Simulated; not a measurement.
Task: Coherent X-ray form factor from a spherical all-electron density. Calculated with a radial shooting solver on a logarithmic mesh with Libxc functionals: Dirac Kohn-Sham, BP86, spin-unpolarised, spherical densities, finite nucleus; Fermi nuclear charge, rms radius of each element as measured or else 0.836 A^(1/3) + 0.57 fm.

| sin(theta)/lambda (1/angstrom) | f0 (electrons) |
|---|---|
| 0.05 | 90.230 |
| 0.1 | 86.176 |
| 0.15 | 81.576 |
| 0.2 | 77.047 |
| 0.25 | 72.700 |
| 0.3 | 68.616 |
| 0.4 | 61.423 |
| 0.5 | 55.411 |
| 0.6 | 50.264 |
| 0.8 | 41.866 |
| 1 | 35.448 |
| 1.25 | 29.259 |
| 1.5 | 24.361 |
| 2 | 17.734 |

The species is in the configuration that NIST lists as its ground one. Which atom or ion scatters so?

Result: Neutral uranium, [Rn] 5f3 6d1 7s2. Extrapolating in s^2 from the first two rows gives f0(0) = 91.6, near the electron count 92; among species with that count, the fall with angle is slower the higher Z, and the table is that of Z = 92; from so few rows the species is fixed only to a neighbour or two.

The run behind this took 0.31 s (wall time) on one thread of Arm Neoverse N1. The host was shared, so the time is rough.
